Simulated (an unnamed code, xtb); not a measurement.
PBE against B3LYP (VWN5) for Ga(Et)3, multiplicity 1. Each level is taken at its own relaxed geometries (xtb for GFN2-xTB; the unnamed code for the rest; where no basis is named, def2-SVP; DFT functionals carry a dispersion term only where D3 is named).

The structure compared is the lowest at B3LYP (VWN5) among those that both levels reach and that pass the checks made (modes over 15 cm⁻¹, clear bonding, no singlet with degenerate open orbitals and, where defined, T1 under 0.022 for singlets or 0.03 for open shells and <S²> within 0.1 of the pure value). Its geometry at PBE:

```xyz
22

Ga    -0.0010     0.0034    -0.0010
C     -1.1221     0.0165     1.6593
C     -0.4396     0.4834     2.9505
H     -1.5336    -1.0122     1.7772
H     -2.0164     0.6424     1.4347
H     -0.0551     1.5216     2.8647
H      0.4314    -0.1534     3.2130
H     -1.1251     0.4663     3.8259
C     -0.7905    -0.6075    -1.7380
C     -2.2555    -1.0596    -1.7100
H     -0.1316    -1.4201    -2.1216
H     -0.6460     0.2248    -2.4647
H     -2.9330    -0.2502    -1.3652
H     -2.4123    -1.9155    -1.0202
H     -2.6221    -1.3813    -2.7093
C      1.9083     0.6051     0.0755
C      2.6992     0.5627    -1.2375
H      2.4071    -0.0099     0.8595
H      1.9018     1.6348     0.5016
H      2.2378     1.2004    -2.0207
H      2.7504    -0.4637    -1.6581
H      3.7478     0.9122    -1.1155
```
Charge 0, spin multiplicity 1.

```json
[
 {"quantity": "mean C–C bond (Å)", "GFN2-xTB": "1.531", "PBE": "1.533", "B3LYP (VWN5)": "___"},
 {"quantity": "mean C–Ga bond (Å)", "GFN2-xTB": "2.078", "PBE": "2.003", "B3LYP (VWN5)": "___"},
 {"quantity": "mean C–H bond (Å)", "GFN2-xTB": "1.094", "PBE": "1.112", "B3LYP (VWN5)": "___"},
 {"quantity": "highest mode (cm⁻¹)", "GFN2-xTB": "2989", "PBE": "3042", "B3LYP (VWN5)": "___"},
 {"quantity": "harmonic zero-point energy (kcal/mol)", "GFN2-xTB": "117.75", "PBE": "117.44", "B3LYP (VWN5)": "___"}
]
```

Problem. Estimate the withheld B3LYP (VWN5) values from the levels shown.

Solution. 
- mean C–C bond (Å), B3LYP (VWN5): 1.534
- mean C–Ga bond (Å), B3LYP (VWN5): 2.005
- mean C–H bond (Å), B3LYP (VWN5): 1.105
- highest mode (cm⁻¹), B3LYP (VWN5): 3090
- harmonic zero-point energy (kcal/mol), B3LYP (VWN5): 120.25

PBE − B3LYP (VWN5): mean C–C bond (Å) -0.001; mean C–Ga bond (Å) -0.002; mean C–H bond (Å) +0.007; highest mode (cm⁻¹) -48; harmonic zero-point energy (kcal/mol) -2.81.

The ab initio and DFT runs are restricted. Only some starts were tried; other isomers or loose complexes may lie lower. Modes are matched by rank, not by symmetry. 

B3LYP (VWN5) is itself an approximate functional, so these are differences between two approximations. Differences are taken before rounding.
Bonds are judged by distance (1.2 times the sum of covalent radii, 1.32 for bridging hydrogen, 1.5 where pieces are held stiffly; atoms across a flat four-ring of two O, N, S or halogen bridges, and doubly bridged s-block atoms, are not joined).
